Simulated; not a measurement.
Po2+, 82 electrons, occupied as [Xe] 4f14 5d9 6s2 6p2 5f1 (not the ground configuration).

Calculated with a radial shooting solver on a logarithmic mesh with Libxc functionals: Dirac Kohn-Sham, BLYP, spin-unpolarised, spherical densities, finite nucleus; open shells are shared between the two j in proportion to 2j + 1; Fermi nuclear charge, rms radius 5.5628 fm.

Energy parts (Ry):
part                        energy
total                  -44477.4607
kinetic                 52192.2158
electron-nucleus      -112740.4083
Hartree                 16884.8671
exchange-correlation     -814.1353

Orbitals (lengths in bohr, moments of r in powers of bohr):
[
 {"orbital": "1s1/2", "occ.": "2", "eigenvalue (Ry)": "-6840.636", "<r^2>": "0.0003357"},
 {"orbital": "2s1/2", "occ.": "2", "eigenvalue (Ry)": "-1235.298", "<r^2>": "0.005019"},
 {"orbital": "2p1/2", "occ.": "2", "eigenvalue (Ry)": "-1188.164", "<r^2>": "0.003516"},
 {"orbital": "2p3/2", "occ.": "4", "eigenvalue (Ry)": "-1007.594", "<r^2>": "0.004694"},
 {"orbital": "3s1/2", "occ.": "2", "eigenvalue (Ry)": "-301.3082", "<r^2>": "0.03249"},
 {"orbital": "3p1/2", "occ.": "2", "eigenvalue (Ry)": "-279.8325", "<r^2>": "0.02944"},
 {"orbital": "3p3/2", "occ.": "4", "eigenvalue (Ry)": "-239.2646", "<r^2>": "0.03573"},
 {"orbital": "3d3/2", "occ.": "4", "eigenvalue (Ry)": "-203.9398", "<r^2>": "0.02715"},
 {"orbital": "3d5/2", "occ.": "6", "eigenvalue (Ry)": "-195.3710", "<r^2>": "0.02885"},
 {"orbital": "4s1/2", "occ.": "2", "eigenvalue (Ry)": "-71.61005", "<r^2>": "0.1547"},
 {"orbital": "4p1/2", "occ.": "2", "eigenvalue (Ry)": "-62.20178", "<r^2>": "0.1562"},
 {"orbital": "4p3/2", "occ.": "4", "eigenvalue (Ry)": "-52.13320", "<r^2>": "0.1866"},
 {"orbital": "4d3/2", "occ.": "4", "eigenvalue (Ry)": "-36.79534", "<r^2>": "0.1921"},
 {"orbital": "4d5/2", "occ.": "6", "eigenvalue (Ry)": "-34.91618", "<r^2>": "0.2024"},
 {"orbital": "4f5/2", "occ.": "6", "eigenvalue (Ry)": "-14.96337", "<r^2>": "0.2158"},
 {"orbital": "5s1/2", "occ.": "2", "eigenvalue (Ry)": "-14.57066", "<r^2>": "0.7302"},
 {"orbital": "4f7/2", "occ.": "8", "eigenvalue (Ry)": "-14.52342", "<r^2>": "0.2218"},
 {"orbital": "5p1/2", "occ.": "2", "eigenvalue (Ry)": "-11.23850", "<r^2>": "0.8231"},
 {"orbital": "5p3/2", "occ.": "4", "eigenvalue (Ry)": "-9.21385", "<r^2>": "0.9954"},
 {"orbital": "5d3/2", "occ.": "3.6", "eigenvalue (Ry)": "-4.46630", "<r^2>": "1.453"},
 {"orbital": "5d5/2", "occ.": "5.4", "eigenvalue (Ry)": "-4.19981", "<r^2>": "1.547"},
 {"orbital": "6s1/2", "occ.": "2", "eigenvalue (Ry)": "-2.81253", "<r^2>": "4.075"},
 {"orbital": "6p1/2", "occ.": "0.666667", "eigenvalue (Ry)": "-1.99690", "<r^2>": "5.412"},
 {"orbital": "6p3/2", "occ.": "1.33333", "eigenvalue (Ry)": "-1.72292", "<r^2>": "6.629"},
 {"orbital": "5f5/2", "occ.": "0.428571", "eigenvalue (Ry)": "-0.51528", "<r^2>": "16.76"},
 {"orbital": "5f7/2", "occ.": "0.571429", "eigenvalue (Ry)": "-0.51099", "<r^2>": "17.24"}
]

The highest occupied level is 5f7/2 at -6.952 eV. The density falls to 0.001 e/bohr^3 at r = 4.41 bohr. Summed over all electrons, <r^2> = 65.30 bohr^2, which gives a Langevin (diamagnetic) susceptibility term of -51.7 x 10^-6 cm^3/mol.

The calculation behind this took 0.27 s on one thread (processor not recorded).
